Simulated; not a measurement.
Reactions of `O[SiH2][CH2][GeH3]`.

Isolated molecules relaxed with PBE0-D4/def2-TZVP; ΔE leaves out vibrations. CBS: MP2 limit from def2 TZ/QZ plus the TZ coupled-cluster correction, frozen cores. This one scheme is used for every species. DFT in def2-TZVPP. For Ge outer-core shells are correlated without core-valence functions, which leaves a few kJ/mol of doubt a bond. Scalar relativity is left out up to krypton. One conformer a species, not always the lowest.

| reaction | B2PLYP (kJ/mol) |
| --- | --- |
| `O[SiH2][CH2][GeH3]` + H₂O → `OC[SiH2]O` + GeH₄ | 100 |
| `O[SiH2][CH2][GeH3]` + `C=CO[Si](O)(O)O` → `O[SiH2]O[Si](O)(O)O` + `C=C[CH2][GeH3]` | -163 |
| `O[SiH2][CH2][GeH3]` + `N=CO` → `N=[C](O)[GeH3]` + `C[SiH2]O` | 8 |
| `O[SiH2][CH2][GeH3]` + `O[SiH2]F` → `O[SiH2]O[SiH2]F` + `[CH3][GeH3]` | -127 |
| `O[SiH2][CH2][GeH3]` + `NCS` → `NC[S][GeH3]` + `C[SiH2]O` | -66 |
| `O[SiH2][CH2][GeH3]` + `CS[SiH3]` → `CS[SiH2][GeH3]` + `C[SiH2]O` | -28 |
| `O[SiH2][CH2][GeH3]` + `C=N` → `C=[N][GeH3]` + `C[SiH2]O` | -13 |
| `O[SiH2][CH2][GeH3]` + `CNCO` → `OC[NH][GeH3]` + `CC[SiH2]O` | -29 |
| `O[SiH2][CH2][GeH3]` + `F[SiH2][SiH2]Cl` → `O[SiH2][SiH2][SiH2]Cl` + `F[CH2][GeH3]` | 239 |
| `O[SiH2][CH2][GeH3]` + `CNC(N)=S` → `NC(=S)[SiH2]O` + `CN[CH2][GeH3]` | 86 |

(1) Give the CCSD(T)/CBS values in the same order. (Best estimate.)

Largest T1 diagnostic: 0.017, for `NC(=S)[SiH2]O`.

## Answers

(1) The calculation gave: 114, -164, 12, -120, -62, -27, -4, -26, 245, 86 kJ/mol.

Wall-clock times of runs on species here (3 to 13 atoms): PBE0-D4/def2-TZVPP single point (28 runs), 0.2 to 6.5 s each on 2 to 4 threads, plus one NVIDIA H100 GPU for 2 of the runs; PBE0-D4/def2-TZVP vibrational analysis (19 runs), 0.8 s to 4.9 min each on 2 to 4 threads. They ran on various AMD EPYC, Arm Neoverse and Intel Xeon processors (where recorded). Some hosts and some GPUs were shared, and the program was a development build.
